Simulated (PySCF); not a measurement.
# Identify the compound

The spectra below were simulated for a compound C$_{12}$H$_{11}$N.

1H NMR (400 MHz, computed): δ 8.66 (d, J = 2.3 Hz, 1H), 8.55 (dd, J = 5.2, 1.6 Hz, 1H), 7.34 (m, 2H), 7.30 (ddd, J = 8.7, 2.3, 1.6 Hz, 1H), 7.26 (m, 1H), 7.22 (m, 2H), 7.01 (dd, J = 8.7, 5.2 Hz, 1H), 3.71 (s, 2H).

13C{1H} NMR (computed): δ 151.6, 150.6, 144.3, 139.5, 139.4, 132.0 (2C), 131.1 (2C), 129.0, 125.3, 41.6.

[PySCF 2.14.0 with density-fitted response routines: geometry: PBE0-D3(BJ)/def2-SVP; couplings computed with B3LYP/pcJ-1 (without the spin–dipole term); σ from GIAO-B97-2/pcSseg-1; non-relativistic; single conformer; equivalent nuclei averaged; gas phase]

Scale: 1H (31.38 ppm) and 13C (183.69 ppm) against TMS (reference shieldings calculated alike).

Propose a structure and justify it.

Answers


Rings plus π bonds: 8 (2 rings in the answer). 10 carbon signals for 12 carbons: some carbons are equivalent by symmetry or fast rotation. Carbon types of the structure: 2 × C, 9 × CH, 1 × CH2, which accounts for all hydrogens. δC 151.6, 150.6: aromatic CH next to a ring nitrogen; the adjacent pyridine-type nitrogen withdraws density from it. δC 144.3, 139.5: substituted aromatic carbon. δC 139.4, 132.0, 131.1, 129.0, 125.3: aromatic CH. δC 41.6: sp3 CH2 on an aromatic ring; saturated and bonded to C and H only. δH 8.66, 8.55: hydrogen on an aromatic CH next to a ring nitrogen; ring current plus the neighbouring ring nitrogen. δH 7.34, 7.30, 7.26, 7.22, 7.01: hydrogen on an aromatic CH; aromatic region. δH 3.71: hydrogen on an sp3 CH2 on an aromatic ring. The protons at 7.30 and 7.01 share a coupling of 8.7 Hz (vicinal, an ortho-type coupling). The protons at 7.01 and 8.55 share a coupling of 5.2 Hz (vicinal, an ortho-type coupling).

Structure: `c1ccc(Cc2cccnc2)cc1`.

The shifts were computed for this structure.

Multiplet labels drop couplings under 1 Hz and merge nearly equal ones. Couplings among chemically equivalent protons are left out too, so labels in AA′BB′ or AA′XX′ sets are apparent multiplicities. Unscaled 3J(H,H) at this level run about 10 % above measured values. Shifts are as computed. Against solution values, carbons near 30 ppm lie about +1 ppm off and those near 130 ppm about +2 ppm. Of 1309 compounds with measured shifts, 239 miss one by over three times the rms of a fit or turn the order of signals round; such compounds aren't used in these exercises.

Wall time of the runs with 24 atoms in the input: B97-2/pcSseg-1 NMR shielding, 61 s; B3LYP/pcJ-1 indirect spin-spin coupling, 3.3 min. They ran on 2 threads of Intel Xeon Platinum 8259CL. This isn't a like-for-like benchmark. The hosts were shared, so the times are rough.
